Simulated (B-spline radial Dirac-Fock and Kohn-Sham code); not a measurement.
Dipole and non-dipole photoemission parameters of Ts 5d5/2

System: neutral tennessine, [Rn] 5f14 6d10 7s2 7p5 (predicted ground configuration); threshold 367.6 eV (orbital energy of the model). Level of theory: Dirac-Hartree-Slater photoionisation with a Latter tail; cross sections with all multipoles, angular parameters from the dipole term and its interference with E2; a radial B-spline solver.

For linearly polarised light dσ/dΩ = σ/(4π) [1 + β P₂(cos θ) + (δ + γ cos²θ) sin θ cos φ], with θ from the polarisation vector and φ the angle between the beam and the projection of the electron momentum on the plane normal to the polarisation.

```tsv
hν (eV)	σ (kb)	β	γ	δ
561	186	-0.839	-0.041	0.014
600	187	-0.694	-0.129	0.055
630	187	-0.574	-0.156	0.078
642	187	-0.525	-0.158	0.086
644	187	-0.517	-0.158	0.087
898	167	0.249	0.132	0.104
926	164	0.307	0.163	0.100
1000	156	0.442	0.230	0.088
1050	150	0.520	0.264	0.080
1790	81.9	1.101	0.251	0.010
4360	17.0	1.438	-0.017	0.013
5570	9.98	1.453	0.088	0.027
6110	8.08	1.452	0.152	0.033
6260	7.64	1.451	0.170	0.035
8047.8	4.18	1.432	0.413	0.057
8540	3.60	1.425	0.483	0.062
9251.7	2.94	1.414	0.584	0.071
9720	2.59	1.406	0.650	0.076
11800	?	?	?	?
15000	0.792	1.311	1.333	0.141
```

Q: Give the values at 11800 eV.

A: σ = 1.55 kb, β = 1.369, γ = 0.935, δ = 0.101.

Values without a named source are computed, but for edge energies of neutral atoms, which are taken from tables.
